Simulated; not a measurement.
Ideal-gas functions of CH3F2GaO, SMILES `C[O][Ga]([F])[F]` at 400 K and 1 bar, from a frequency run at PBE0-D4/def2-TZVP.

Molar mass 138.75 g/mol, point group Cs (symmetry number 1), electronic degeneracy 1, moments of inertia 85.771, 194.508, 277.103 u Å². Harmonic wavenumbers (cm⁻¹, unscaled): 58, 97, 107, 186, 199, 273, 626, 711, 736, 1117, 1177, 1208, 1482, 1493, 1502, 3025, 3098, 3105.

Use S(trans) = R[1.5 ln M + 2.5 ln T − 1.1517]; rotational temperatures θ = 24.2544 K / I; S(rot) = R[ln(√π/σ · √(T³/θAθBθC)) + 1.5]; for each mode x = 1.438777 ν̃/T, S = R[x/(eˣ − 1) − ln(1 − e⁻ˣ)] and H = RT x/(eˣ − 1); 1 cm⁻¹ = 0.0119627 kJ/mol; R = 8.31446 J/(mol·K).

By hand: the entropy, in J/(mol·K).

Translation 176.5. Rotation: θ = 0.2828, 0.1247, 0.0875 K, giving 116.0. Vibration, mode by mode: 21.36, 17.11, 16.30, 11.81, 11.27, 8.79, 3.13, 2.46, 2.29, 0.76, 0.64, 0.58, 0.26, 0.25, 0.24, 0.00, 0.00, 0.00, in all 97.3. Electronic 0.0. Sum 389.8 J/(mol·K).

By hand: H − E and G − E in kJ/mol, counted from the electronic energy.

Zero-point energy ½ × 20200 × 0.0119627 = 120.8; thermal vibration 18.2; translation, rotation and pV give 4 RT = 13.3. H − E = 152.3 kJ/mol, and G − E = 152.3 − 400 × 389.8/1000 = -3.6 kJ/mol.

Vibration gives 25 % of the entropy, 54.8 J/(mol·K) of it from the modes under 150 cm⁻¹: soft modes count most, and the harmonic formula is weakest for them. The sum counts one conformer and one mirror image; others add a mixing term.

Wall times of runs on this molecule (8 atoms): PBE0-D4/def2-TZVP relaxation, 2 min; PBE0-D4/def2-TZVP vibrational analysis, 5.2 min. They ran on 4 threads (processor not recorded). The program was a development build.
